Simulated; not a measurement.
Values are calculated unless marked as measured or tabulated.
All-electron atom: Gd3+ in [Xe] 4f7 (the NIST ground configuration). Level of theory: scalar-relativistic Kohn-Sham, LDA (Slater exchange, VWN5 correlation), spin-polarised, spherical densities, point nucleus; open shells are filled with parallel spins first (spin-orbit coupling, left out, can overturn this in heavy ions) (a radial shooting solver on a logarithmic mesh with Libxc functionals).

Radial electron density D(r) = 4 pi r^2 rho(r):

r (bohr)   D(r) (e/bohr)    spin D(r)
0.0009009          3.472  -0.00000215
0.001192           5.486  -0.00000338
0.001577           8.565  -0.00000527
0.002087           13.16  -0.00000805
0.002739           19.57   -0.0000119
0.003624           28.65   -0.0000173
0.004795           40.44   -0.0000243
0.006294           53.99   -0.0000322
0.008328           68.38   -0.0000412
0.01102            80.07   -0.0000515
0.01458            85.33   -0.0000689
0.01914            82.83    -0.000115
0.02532            76.69    -0.000266
0.0335             77.23    -0.000713
0.04433            91.70     -0.00184
0.05818            109.8     -0.00378
0.07698            110.6     -0.00326
0.1019             92.01       0.0226
0.1348             86.40        0.164
0.1769             99.21        0.639
0.2341             86.84         1.88
0.3097             50.48         4.16
0.4065             43.38         6.86
0.5379             49.51         8.44
0.7117             34.05         7.63
0.9416             17.43         5.27
1.236              11.41         2.81
1.635              6.733        0.994
2.164              2.315        0.200
2.863             0.3853       0.0203
3.758            0.02858      0.00141
4.972          0.0006583    0.0000725

D(r) has 4 maxima, at r = 0.0152, 0.0677, 0.189, 0.517 bohr, and minima at 0.0290, 0.123, 0.372 bohr, inside which lie 1.94, 11.11, 29.38 electrons.

The run behind this took 0.26 s (wall time) on one thread (processor not recorded).
